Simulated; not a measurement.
Values are calculated unless marked as measured or tabulated.
All-electron atom: Mn IV in [Ar] 3d4. Code: a radial shooting solver on a logarithmic mesh with Libxc functionals. Model: scalar-relativistic Kohn-Sham, LDA (Slater exchange, Perdew-Zunger correlation), spin-unpolarised, spherical densities, finite nucleus; Fermi nuclear charge, rms radius 3.7057 fm.

Unscreened Slater integrals over Kohn-Sham orbitals (cm^-1). Empty in this configuration: 4s.

integral,value
"F0(3d,3d)",193720
"F2(3d,3d)",90566
"F4(3d,3d)",56522
"F0(3d,3p)",206580
"F2(3d,3p)",98296
"G1(3d,3p)",121870
"G3(3d,3p)",74030
"F0(3d,3s)",211200
"G2(3d,3s)",92861
"F0(3d,2p)",268600
"F2(3d,2p)",50747
"G1(3d,2p)",37218
"G3(3d,2p)",21120
"F0(3d,4s)",105690
"G2(3d,4s)",13794
"F0(3p,3p)",222800
"F2(3p,3p)",111550
"F0(3p,3s)",228040
"G1(3p,3s)",151180
"F0(3p,2p)",303020
"F2(3p,2p)",60153
"G0(3p,2p)",23544
"G2(3p,2p)",24610
"F0(3p,4s)",107920
"G1(3p,4s)",8545.6
"F0(3s,3s)",233760
"F0(3s,2p)",311270
"G1(3s,2p)",25663
"F0(3s,4s)",108530
"G0(3s,4s)",6164.8
"F0(2p,2p)",810610
"F2(2p,2p)",381070
"F0(2p,4s)",118250
"G1(2p,4s)",3365.9
"F0(4s,4s)",85239

Derived for the open shells (J is the average intra-shell exchange parameter used in DFT+U). 3d: Racah B = F2/49 - 5 F4/441 = 1207 cm^-1, C = 35 F4/441 = 4486 cm^-1, C/B = 3.72, F4/F2 = 0.624, J = (F2 + F4)/14 = 10510 cm^-1.

Time and hardware: the calculation behind this took 0.08 s of wall time on one thread (processor not recorded).
